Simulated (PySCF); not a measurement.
C6H11NSi2.
Geometry (PBE0-D3(BJ)/def2-SVP, Å), atoms numbered from 1 in this order:
```xyz
20
C6H11NSi2 angstrom
Si     3.410   -0.779   -0.634
Si     2.546    0.626    1.045
N      1.022    1.361    0.591
C     -0.171    0.723    0.288
C     -1.266    1.451   -0.210
C     -2.462    0.812   -0.517
C     -2.603   -0.565   -0.342
C     -1.523   -1.292    0.155
C     -0.323   -0.662    0.471
H      3.662    0.017   -1.875
H      4.706   -1.367   -0.171
H      2.473   -1.896   -0.963
H      2.431   -0.143    2.326
H      3.467    1.783    1.256
H      1.003    2.367    0.470
H     -1.168    2.530   -0.356
H     -3.297    1.402   -0.902
H     -3.543   -1.063   -0.587
H     -1.612   -2.370    0.305
H      0.504   -1.254    0.873
```

A calculation gives these core lines: C 1s: 289.62 (area 1), 289.79 (area 2), 290.02 (area 2), 291.25 (area 1) eV; N 1s: 404.69 eV; Si 1s: 1846.06 (area 1), 1846.63 (area 1) eV; Si 2p3/2: 106.36 (area 1), 106.81 (area 1) eV.

Theory: PySCF, delta-SCF UKS SCAN, pcX-2 on the ionised atom, pcseg-1 elsewhere, spin-free X2C. The structure is a single PBE0-D3(BJ)/def2-SVP conformer in the gas phase; no vibrational or solvent corrections.

Problem. Which carbon gives which C 1s line?

Solution. 289.62 eV: C7 (aromatic CH carbon); 289.79 eV: C5/C9 (aromatic CH carbon); 290.02 eV: C6/C8 (aromatic CH carbon); 291.25 eV: C4 (aromatic carbon bearing nitrogen). The listed C 1s values span 1.63 eV, from C7 (bonded to 2 C (aromatic in the SMILES) and H) to C4 (bonded to N and 2 C (aromatic in the SMILES)). The widest gap between neighbouring values is 1.23 eV, between 290.02 and 291.25 eV.

Problem. Order the silicon atoms by Si 1s binding energy.

Solution. 1846.06 eV: Si1 (SiH3 silicon); 1846.63 eV: Si2 (SiH2 silicon). Lowest listed Si 1s: Si1, bonded to 3 H and Si. Highest, 0.57 eV above it: Si2, bonded to N, 2 H and Si. Summing the Pauling electronegativity differences to the bonded atoms, each weighted by its formal bond order, gives +0.90 for the lowest site and +1.74 for the highest.

Problem. Which silicon gives which Si 2p3/2 line?

Solution. 106.36 eV: Si1 (SiH3 silicon); 106.81 eV: Si2 (SiH2 silicon). Lowest listed Si 2p3/2: Si1, bonded to 3 H and Si. Highest, 0.45 eV above it: Si2, bonded to N, 2 H and Si. Summing the Pauling electronegativity differences to the bonded atoms, each weighted by its formal bond order, gives +0.90 for the lowest site and +1.74 for the highest.

Bonded neighbours of each site: Si1: 3 H and Si; Si2: N, 2 H and Si; N3: C, H and Si; C4: N and 2 C (aromatic in the SMILES); C5/C9: 2 C (aromatic in the SMILES) and H; C6/C8: 2 C (aromatic in the SMILES) and H; C7: 2 C (aromatic in the SMILES) and H.

Problem. Express the binding energy of Si 1s of Si1 in atomic units and per mole.

Solution. 1846.06 eV = 67.8415 Eh = 178118 kJ/mol.

Topologically equivalent atoms share the value of their first member; where this conformer doesn't relate them by symmetry, their own values could differ. The unrestricted hole states depart most from a pure doublet (⟨S²⟩ = 0.75; over 0.85 named) for C 1s of C4 (0.89), which makes this value less certain. The 2p values aren't plain energy differences: one relaxed spin-free 2p hole is combined with a matrix within the shell (ground-state 2p orbital-energy differences and spin–orbit coupling). 2p3/2, the mean of its two sublevels, lies a third of the splitting below the shell's mean and 2p1/2 two thirds above it; the statistical areas are 2:1. 2p1/2 minus 2p3/2 (ligand field included): Si 0.62 eV.

Time and hardware: the PySCF run behind this (20 atoms in its input) needed 5.1 min of wall time on one thread (processor not recorded).
